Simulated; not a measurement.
Species: the thorium ion Th25+. Configuration: [Kr] 4d10 4f14 5s2 5p3. All-electron calculation, Dirac Kohn-Sham, PBE, spin-unpolarised, spherical densities, finite nucleus; open shells fill j = l - 1/2 first; Fermi nuclear charge, rms radius 5.7848 fm. Program: a radial shooting solver on a logarithmic mesh with Libxc functionals.

Spin-orbit splittings of the eigenvalues, e(l+1/2) - e(l-1/2), with zeta = 2 splitting/(2l+1) and mean radii in bohr:

2p: occ. 6; splitting (eV) 3434; zeta (eV) 2290; <r> j=l-1/2 0.04745; <r> j=l+1/2 0.05739
3p: occ. 6; splitting (eV) 788.4; zeta (eV) 525.6; <r> j=l-1/2 0.1429; <r> j=l+1/2 0.1608
3d: occ. 10; splitting (eV) 162.1; zeta (eV) 64.86; <r> j=l-1/2 0.1388; <r> j=l+1/2 0.1441
4p: occ. 6; splitting (eV) 206.0; zeta (eV) 137.3; <r> j=l-1/2 0.3282; <r> j=l+1/2 0.3630
4d: occ. 10; splitting (eV) 38.60; zeta (eV) 15.44; <r> j=l-1/2 0.3595; <r> j=l+1/2 0.3698
4f: occ. 14; splitting (eV) 10.11; zeta (eV) 2.889; <r> j=l-1/2 0.3569; <r> j=l+1/2 0.3618
5p: occ. 3; splitting (eV) 59.80; zeta (eV) 39.87; <r> j=l-1/2 0.6688; <r> j=l+1/2 0.7230

The run behind this took 0.12 s of wall time on one thread (processor not recorded).
